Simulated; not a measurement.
Program: an electronic-structure code.

The input (input.yaml):

```yaml
crystal:
  periodic: [false, false, false]
  atoms:
    - { symbol: W, position_ang: [0.0, 0.0, 0.0] }
    - { symbol: H, position_ang: [0.9528, 0.0, 1.6669] }
    - { symbol: H, position_ang: [1.6669, 0.0, 0.9528] }
    - { symbol: H, position_ang: [0.0, 1.72, 0.0] }
    - { symbol: H, position_ang: [-1.72, 0.0, 0.0] }
    - { symbol: F, position_ang: [0.0, -1.85, 0.0] }
    - { symbol: H, position_ang: [0.0, 0.0, -1.72] }
basis:
  gaussian: { orbitals: def2-SVPD }
hamiltonian:
  xc: b3lyp
  dispersion: d4
neb:
  order_check: false
  images: 0
  f_tol: 0.05
  max_iterations: 8
  final_atoms:
    - { symbol: W, position_ang: [0.0, 0.0, 0.0] }
    - { symbol: H, position_ang: [0.9528, 0.0, 1.6669] }
    - { symbol: H, position_ang: [1.6669, 0.0, 0.9528] }
    - { symbol: H, position_ang: [0.0, 1.72, 0.0] }
    - { symbol: H, position_ang: [-1.72, 0.0, 0.0] }
    - { symbol: F, position_ang: [0.0, -1.85, 0.0] }
    - { symbol: H, position_ang: [0.0, 0.0, -1.72] }
  initial_path:
    images:
      - { positions_ang: [[0.0, 0.0, 0.0], [0.9528, 0.0, 1.6669], [1.6669, 0.0, 0.9528], [0.0, 1.72, 0.0], [-1.72, 0.0, 0.0], [0.0, -1.85, 0.0], [0.0, 0.0, -1.72]] }
      - { positions_ang: [[0.0, 0.0, 0.0], [0.9528, 0.0, 1.6669], [1.6669, 0.0, 0.9528], [0.0, 1.72, 0.0], [-1.72, 0.0, 0.0], [0.0, -1.85, 0.0], [0.0, 0.0, -1.72]] }
      - { positions_ang: [[0.0, 0.0, 0.0], [0.9528, 0.0, 1.6669], [1.6669, 0.0, 0.9528], [0.0, 1.72, 0.0], [-1.72, 0.0, 0.0], [0.0, -1.85, 0.0], [0.0, 0.0, -1.72]] }
      - { positions_ang: [[0.0, 0.0, 0.0], [0.9528, 0.0, 1.6669], [1.6669, 0.0, 0.9528], [0.0, 1.72, 0.0], [-1.72, 0.0, 0.0], [0.0, -1.85, 0.0], [0.0, 0.0, -1.72]] }
      - { positions_ang: [[0.0, 0.0, 0.0], [0.9528, 0.0, 1.6669], [1.6669, 0.0, 0.9528], [0.0, 1.72, 0.0], [-1.72, 0.0, 0.0], [0.0, -1.85, 0.0], [0.0, 0.0, -1.72]] }
      - { positions_ang: [[0.0, 0.0, 0.0], [0.9528, 0.0, 1.6669], [1.6669, 0.0, 0.9528], [0.0, 1.72, 0.0], [-1.72, 0.0, 0.0], [0.0, -1.85, 0.0], [0.0, 0.0, -1.72]] }
      - { positions_ang: [[0.0, 0.0, 0.0], [0.9528, 0.0, 1.6669], [1.6669, 0.0, 0.9528], [0.0, 1.72, 0.0], [-1.72, 0.0, 0.0], [0.0, -1.85, 0.0], [0.0, 0.0, -1.72]] }
      - { positions_ang: [[0.0, 0.0, 0.0], [0.9528, 0.0, 1.6669], [1.6669, 0.0, 0.9528], [0.0, 1.72, 0.0], [-1.72, 0.0, 0.0], [0.0, -1.85, 0.0], [0.0, 0.0, -1.72]] }
      - { positions_ang: [[0.0, 0.0, 0.0], [0.9528, 0.0, 1.6669], [1.6669, 0.0, 0.9528], [0.0, 1.72, 0.0], [-1.72, 0.0, 0.0], [0.0, -1.85, 0.0], [0.0, 0.0, -1.72]] }
```

Command:

```bash
$ dft run input.yaml --threads 2 --pin off --max-ram 3072MiB --backend cpu --events-out ev --progress --plain --runs-dir out
```

Problem. What happens when this is run?

Solution. The program refused the input.

```
Error: 3 input errors — fix all and re-run
  1. invalid value for `neb.images`: must be ≥ 1; got 0
  2. invalid value for `neb.initial_path`: its number of entries is 9 where neb.images is 0 — a listed band holds both endpoints and every movable image in path order, neb.images + 2 = 2 entries, and is never re-spaced: set neb.images to 7, or list 2 entries
  3. invalid value for `neb.final_atoms`: is identical to crystal.atoms — the two endpoints must differ for a path to exist
```

Cost: the B3LYP-D4/def2-SVPD path search behind this (7 atoms in its input) lasted 0.03 s of wall time on 2 threads of AMD EPYC 9R45 (Zen 5). The host was shared, and the program was a development build.
